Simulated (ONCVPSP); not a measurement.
**Es (Z = 99): from the effect back to the setting (ONCV)**

Base potential:

```
Element                 : einsteinium
Generator               : ONCVPSP 4.0.1
Type                    : optimised norm-conserving Vanderbilt (ONCV)
Functional              : LDA (Perdew-Wang 92)
Relativity              : scalar-relativistic
Frozen core             : [Xe] 4f14 5d10
Valence charge          : 21
Reference configuration : 5f10.5 6s2 6p6 6d0.5 7s2
Partial waves           : 6s+7s: rc 1.90 bohr, ncon 4, nbas 8, qcut 5.9 1/bohr, 3 projectors, debl 1.9 Ha; 6p: rc 2.20 bohr, ncon 4, nbas 8, qcut 5.6 1/bohr, 2 projectors, debl 3.6 Ha; 6d: rc 3.00 bohr, ncon 3, nbas 7, qcut 3.7 1/bohr, 2 projectors, debl 3.7 Ha; 5f: rc 1.35 bohr, ncon 4, nbas 9, qcut 12.7 1/bohr, local
Local potential         : the f channel
Core correction         : none
```

Cutoffs, loose and tight: the cutoffs (Ha) at which the residual kinetic energy of the hardest occupied pseudo-wave falls to 1 and 0.1 mHa per electron. They do not see the model core or the augmentation charge, which bear on the density cutoff. Test errors are all-electron minus pseudo excitation energies from the reference, over the configurations 5f11 6s2 6p6 6d0 7s2; 5f11 6s2 6p6 6d0 7s1; 5f11 6s2 6p6 6d0 7s0; 5f10 6s2 6p6 6d0 7s0; variants that change the core or the reference have their own tests.

Only the scale of all radii (base = 1) is moved (1 further runs of the sweep failed or gave no value and are left out):

```tsv
scale of all radii (base = 1)	cutoff, loose	cutoff, tight	bound ghosts	largest test error (meV)
0.83	71 Ha	82 Ha	s, p	-39 over the solved tests; 2 of 4 tests not solved or not reliable
0.97	64 Ha	71 Ha	s, p	-37 over the solved tests; 2 of 4 tests not solved or not reliable
1.03	62 Ha	69 Ha	s, p	-32 over the solved tests; 2 of 4 tests not solved or not reliable
1.13	58 Ha	65 Ha	s, d, p	-33 over the solved tests; 2 of 4 tests not solved or not reliable
1.19	56 Ha	63 Ha	s, d, p	-33 over the solved tests; 2 of 4 tests not solved or not reliable
1.24	54 Ha	61 Ha	s, d	3 of 4 tests not solved or not reliable
1.32	50 Ha	56 Ha	s	-36 over the solved tests; 2 of 4 tests not solved or not reliable
```

Q: One more run gave cutoff, loose: 67 Ha; cutoff, tight: 75 Ha; bound ghosts: s, p; largest test error (meV): -38 over the solved tests; 2 of 4 tests not solved or not reliable. Which value of the scale of all radii (base = 1) was used?

A: 0.9. The tight cutoff moves one way along this sweep, from 82 Ha at 0.83 to 56 Ha at 1.32, which places the run between 0.83 and 0.97.

Timing: 9 timed runs behind this took 4.1 to 4.8 s of wall time each (median 4.3 s), on one thread (processor not recorded).
